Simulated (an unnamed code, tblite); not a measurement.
Isomers of YC4⁺ (singlet), found by a short tight-binding search and relaxed with B3LYP-D4/def2-SVP in the unnamed code.

In the def2 sets Y takes a core potential; there is no spin–orbit coupling. The xTB rows come from tblite. LC-ωPBE has ω = 0.4 bohr⁻¹.

Run but left out: HF/STO-3G (A: restricted singlet, unstable in another Hartree–Fock run and untested here); HF/def2-TZVP, HF/def2-TZVPP, MP2/def2-TZVP, MP2/def2-TZVPP, CCSD/def2-TZVPP, CCSD(T)/def2-TZVPP (A: restricted singlet, unstable towards broken spin symmetry).

A: The restricted singlet is unstable towards broken spin symmetry in Hartree–Fock (as tested in another run); at PBE-D4/def2-SVP, PBE-D4/def2-TZVP, BLYP-D4/def2-TZVP, r2SCAN-D4/def2-TZVP and others this wasn't settled. B: The restricted singlet is unstable towards broken spin symmetry in Hartree–Fock (as tested in another run); at PBE-D4/def2-SVP, PBE-D4/def2-TZVP, BLYP-D4/def2-TZVP, r2SCAN-D4/def2-TZVP and others this wasn't settled. C: The restricted singlet is unstable towards broken spin symmetry in Hartree–Fock (as tested in another run); at PBE-D4/def2-SVP, PBE-D4/def2-TZVP, BLYP-D4/def2-TZVP, r2SCAN-D4/def2-TZVP and others this wasn't settled.

Other spin states weren't relaxed.

A:

Cartesian coordinates in Å:
```
Y -0.6091 -1.0070 0.9158
C -0.2622 0.5192 -0.8503
C 1.4001 -0.0188 0.9434
C 0.8877 0.5149 -0.0901
C -1.4165 -0.0084 -0.9187
```

B:

```xyz
5

Y    -2.0153    2.1022   -1.2269
C     1.7353   -1.8250    1.0604
C     0.0941   -0.0921    0.0557
C     0.9174   -0.9583    0.5586
C    -0.7315    0.7732   -0.4477
```

C:

Cartesian coordinates in Å:
```
Y -0.882 2.116 0.635
C 0.336 -0.805 -0.242
C 0.823 -1.975 -0.593
C -0.570 0.018 0.547
C 0.294 0.647 -0.347
```

Estimate which lies lowest at each level, and how far above it the others are (eV).


| level | A | B | C |
| --- | --- | --- | --- |
| GFN1-xTB | 0.00 | 1.39 | 2.86 |
| GFN2-xTB | 0.45 | 0.00 | 2.57 |
| PBE-D4/def2-SVP | 0.00 | 1.91 | 2.88 |
| PBE-D4/def2-TZVP | 0.00 | 1.91 | 2.93 |
| BLYP-D4/def2-TZVP | 0.00 | 1.59 | 2.92 |
| r2SCAN-D4/def2-TZVP | 0.00 | 2.07 | 3.06 |
| PBE0-D4/def2-SVP | 0.00 | 2.12 | 2.84 |
| PBE0-D4/def2-TZVP | 0.00 | 2.16 | 2.90 |
| r2SCAN0-D4/def2-TZVP | 0.00 | 2.26 | 2.99 |
| LC-ωPBE/def2-TZVP | 0.00 | 2.77 | 2.93 |
Point groups (tolerance 0.1 Å): A C2v, B C∞v, C C2v. Lower isomers may exist.

Run times (inputs of 5 atoms), wall time on Intel Xeon Platinum 8259CL: PBE0-D4/def2-SVP single point in the unnamed code (3 runs), 1.2 to 1.4 s each on 4 threads; BLYP-D4/def2-TZVP single point in the unnamed code (3 runs), 2.2 to 2.4 s each on 4 threads; LC-wPBE/def2-TZVP single point in the unnamed code (3 runs), 2.4 to 2.9 s each on 4 threads; PBE0-D4/def2-TZVP single point in the unnamed code (3 runs), 2.6 to 3.4 s each on 4 threads; r2SCAN0-D4/def2-TZVP single point in the unnamed code (3 runs), 2.8 to 3.5 s each on 4 threads. Each time covers all that its run computed. The hosts were shared, and the unnamed code was a development build.
